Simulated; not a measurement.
One change: `[CH3][In]([NH2])[SH]` becomes `[CH3][In]([NH2])[TeH]`.

PBE0-D4/def2-TZVP geometries, multiplicity 1. Each molecule was computed in one conformer, which needn't be the lowest.

Elements past krypton have def2 core potentials.  Spin–orbit coupling is left out; it splits and shifts lone-pair levels of the heavy atoms by tenths of an eV.

```json
{"property": "LUMO energy (PBE/def2-TZVPP) / eV", "`[CH3][In]([NH2])[SH]`": "-1.46"}
{"property": "HOMO–LUMO gap (B3LYP/def2-TZVPP) / eV", "`[CH3][In]([NH2])[SH]`": "5.69"}
{"property": "size of the dipole moment (B3LYP/def2-TZVPP) / D", "`[CH3][In]([NH2])[SH]`": "2.26"}
{"property": "HOMO energy (PBE0/def2-TZVPP) / eV", "`[CH3][In]([NH2])[SH]`": "-6.89"}
{"property": "size of the dipole moment (PBE/def2-TZVPP) / D", "`[CH3][In]([NH2])[SH]`": "2.24"}
{"property": "HOMO–LUMO gap (PBE/def2-TZVPP) / eV", "`[CH3][In]([NH2])[SH]`": "4.14"}
```

Question: What does the change do to each property? (Estimate.)

Answer: The calculation gave: 
| property | `[CH3][In]([NH2])[TeH]` | shift |
| --- | --- | --- |
| LUMO energy (PBE/def2-TZVPP) / eV | -1.58 | -0.12 |
| HOMO–LUMO gap (B3LYP/def2-TZVPP) / eV | 5.02 | -0.67 |
| size of the dipole moment (B3LYP/def2-TZVPP) / D | 1.88 | -0.38 |
| HOMO energy (PBE0/def2-TZVPP) / eV | -6.33 | 0.56 |
| size of the dipole moment (PBE/def2-TZVPP) / D | 1.86 | -0.38 |
| HOMO–LUMO gap (PBE/def2-TZVPP) / eV | 3.70 | -0.44 |

With PBE0 the HOMO rises by 0.56 eV and the LUMO falls by 0.15 eV, so the gap narrows by about 0.71 eV. PBE moves the HOMO by 0.32 eV and ωB97M-V by 0.76 eV. Dipoles are sizes alone; their direction can turn.

Positive LUMOs are unbound, so they and the gaps depend on the basis.

B3LYP here is the variant with VWN-RPA as its local correlation; programs differ in this.

Wall-clock times of runs on species here (10 atoms): PBE0-D4/def2-TZVPP single point (2 runs), 1.5 to 9 s each on 2 to 4 threads; B97M-V/def2-TZVPP single point (2 runs), 3.6 to 16 s each on 2 to 4 threads; PBE0-D4/def2-TZVP relaxation (2 runs), 15 to 85 s each on 2 to 4 threads, plus one NVIDIA H100 GPU for one of the runs; PBE0-D4/def2-TZVP vibrational analysis (2 runs), 72 s to 2.3 min each on 2 to 4 threads, plus one NVIDIA H100 GPU for one of the runs. They ran on AMD EPYC 7R13 or Intel Xeon 6975P-C. The hosts and some GPUs were shared, and the program was a development build.
